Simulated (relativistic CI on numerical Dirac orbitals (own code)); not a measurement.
Radial Dirac CI calculation of Po⁺.

Command:

```sh
python run_levels.py task.json out
```

Input:

```
atom Po  Z=84  charge=1  electrons=83
nucleus A=209  rms_radius_fm=5.5628
hamiltonian dirac-coulomb  breit=on  qed=off  c_scale=1
orbitals kli  potential=per-configuration
slater_scale 1
correlation none
mixing on
grid step=0.0125 r_max=129.7
scf mixing=0.4 start=green max_iterations=150 tolerance=2e-08 node_fill=0.05
configurations
  [Xe] 4f14 5d10 6s2 6p3
end
```

Output:

```
SCF 1: [Xe] 4f14 5d10 6s2 6p3
 iter      energy (Ha)   residual   last orbital (Ha)
    1    -22201.419389   2.71e+00     -0.96602
    2    -22228.315246   7.94e-01     -0.60447
    3    -22230.262041   2.99e-01     -0.55457
    4    -22230.513836   1.10e-01     -0.59233
    5    -22230.523075   2.26e-02     -0.58150
    6    -22230.521130   7.53e-03     -0.57694
    7    -22230.522446   6.54e-04     -0.57861
    8    -22230.522326   2.25e-04     -0.57845
    9    -22230.522349   7.30e-05     -0.57849
   10    -22230.522359   5.69e-07     -0.57851
   11    -22230.522359   8.46e-08     -0.57851
   12    -22230.522359   2.57e-09     -0.57851
orbital energies (Ha): 5s -6.6958  5p1/2 -5.0379  5p3/2 -4.0551  5d3/2 -1.7199  5d5/2 -1.5956  6s -1.0349  6p1/2 -0.6779  6p3/2 -0.5785
configuration averages (Ha): Dirac-Coulomb, Breit, QED
  6p3                         -22230.522359   26.978479    0.000000
levels: no., configuration, term, J, E (cm-1), weight
   1 6p3                    4S*  3/2              0.0  0.60
   2 6p3                    2D*  3/2          17632.4  0.61
   3 6p3                    2D*  5/2          23985.4  1.00
   4 6p3                    2P*  1/2          33310.2  1.00
   5 6p3                    2P*  3/2          50567.1  0.64
lowest total energy -22203.653992 Ha
end: converged
```

Against the reference input this run has: QED terms off. The reference run ends at -22184.996891 Ha with Breit and QED terms.

With so few configurations and no correlation, terms lie too far apart (by 10 to 50 % or more near neutrality), their order can be wrong, and levels of other configurations are missing.
